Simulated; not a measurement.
A set of 12 reactions (substitution), with CCSD(T)/CBS values in kJ/mol:

```
                                                                                               reaction     ΔE
                                                `COC(O)[SeH]` + `O/C=C\Cl` → `CO/C=C/Cl` + `OC(O)[SeH]`   24.9
                                      `CSCS[SiH3]` + `[SiH3]N[AsH2]` → `CN([SiH3])[AsH2]` + `[SiH3]SCS`   44.3
                                                          `O/C=[CH]\[AlH2]` + HI → `O/C=C\I` + `[AlH3]`   59.9
                                                          `CCCCSC` + `CNB(F)S` → `CN(C)B(F)S` + `CCCSC`   22.1
                                        `CC[Si]CC` + `O[SiH2]N[SiH3]` → `CN([SiH3])[SiH2]O` + `CC[Si]C`   29.8
`B[Si](C)(F)S` + `[OH][Mo]([OH])([F])([F])([F])[F]` → `C[O][Mo]([OH])([F])([F])([F])[F]` + `B[SiH](F)S`   65.9
                                                                `O[SiH2]CCl` + HBr → `O[SiH2]CBr` + HCl  -12.3
                                                               `N=C(O)CS` + `C=N` → `C=NC(=N)O` + CH₃SH    3.8
                                                                `C=C(F)CF` + `CCCO` → `CCCOCF` + `C=CF`   13.6
                                                      `CCI` + `[BH2][GaH][OH]` → `[BH2][GaH][O]CC` + HI   47.0
                                                   `C=C(C)CO` + `[GeH3][TeH]` → `OC[Te][GeH3]` + `C=CC`   12.8
                                                                  `BSC(O)O` + CH₃NH₂ → `CNC(O)O` + `BS`  -21.5
```

Isolated molecules relaxed with PBE0-D4/def2-TZVP; ΔE leaves out vibrations. CCSD(T)/CBS is the MP2 limit (def2-TZVPP, def2-QZVPP) plus CCSD(T) − MP2 in def2-TZVPP, frozen cores. This one scheme is used for every species. Double bonds are as drawn, so ΔE can hold a change between cis and trans. Functionals use def2-TZVPP. B3LYP here is the variant with VWN-RPA as its local correlation; programs differ in this. def2 core potentials past Kr. For As, Br, Ga, Ge, I, Mo, Se, Te outer-core shells are correlated without core-valence functions, which leaves a few kJ/mol of doubt a bond. Scalar relativity is left out up to krypton. One conformer a species, not always the lowest. Close contacts that the SMILES don't draw, and that count in the energies: S···B 2.10 Å in `B[Si](C)(F)S`; S···B 2.08 Å in `B[SiH](F)S`.

(1) Give the mean, mean absolute and largest difference (level minus CCSD(T)/CBS, kJ/mol) for: PBE-D4, B3LYP-D4, ωB97X-V, B2PLYP, PBE, r2SCAN, PBE0, B3LYP, SCS-MP2/def2-TZVPP, CCSD(T)/def2-TZVPP, MP2/def2-QZVPP, SCS-MP2/def2-QZVPP, HF/CBS(def2), MP2/CBS(def2). (Best estimate.)

The largest T1 diagnostic in the set is 0.025, for `[OH][Mo]([OH])([F])([F])([F])[F]` (customary mark 0.02).

CCSD(T)/CBS is a level of theory with its own doubt, and the functionals carry their triple-zeta basis error, so these figures describe this set and don't rank the functionals.

Results:

(1) The program gave:
```
             level  mean  mean absolute  largest
            PBE-D4  -0.8            4.1     11.4
          B3LYP-D4  -2.2            4.2    -10.9
           ωB97X-V  -0.8            4.2    -12.8
            B2PLYP  -1.6            3.1     -6.5
               PBE  -0.7            4.1     11.4
            r2SCAN   0.3            4.1     10.3
              PBE0   0.4            3.8      7.6
             B3LYP  -2.0            4.7    -10.1
SCS-MP2/def2-TZVPP  -2.0            2.7     -9.6
CCSD(T)/def2-TZVPP  -1.6            3.3     -8.1
    MP2/def2-QZVPP   0.5            2.1      7.2
SCS-MP2/def2-QZVPP  -0.9            1.5     -6.9
      HF/CBS(def2)  -2.1            8.1    -16.7
     MP2/CBS(def2)   1.1            3.0     10.4
```

Wall times of runs on species here (2 to 18 atoms): PBE-D4/def2-TZVPP single point (47 runs), 0.25 to 9.6 s each on 2 to 4 threads, plus one NVIDIA H100 GPU for 7 of the runs; B3LYP-D4/def2-TZVPP single point (47 runs), 0.25 to 10 s each on 2 to 4 threads, plus one NVIDIA H100 GPU for 7 of the runs; CCSD(T)/def2-QZVPP single point (7 runs), 0.95 to 21 s each on 2 to 4 threads; MP2/def2-QZVPP single point (40 runs), 3.4 to 47 s each on 2 to 4 threads, plus one NVIDIA H100 GPU for 7 of the runs; PBE0-D4/def2-TZVP relaxation (47 runs), 0.65 s to 1.9 min each on 2 to 4 threads, plus one NVIDIA H100 GPU for 7 of the runs; PBE0-D4/def2-TZVP vibrational analysis (32 runs), 1.5 s to 4.7 min each on 2 to 4 threads, plus one NVIDIA H100 GPU for 2 of the runs. They ran on various AMD EPYC, Arm Neoverse and Intel Xeon processors (where recorded). Some hosts and some GPUs were shared, so the times are rough. The program was a development build.
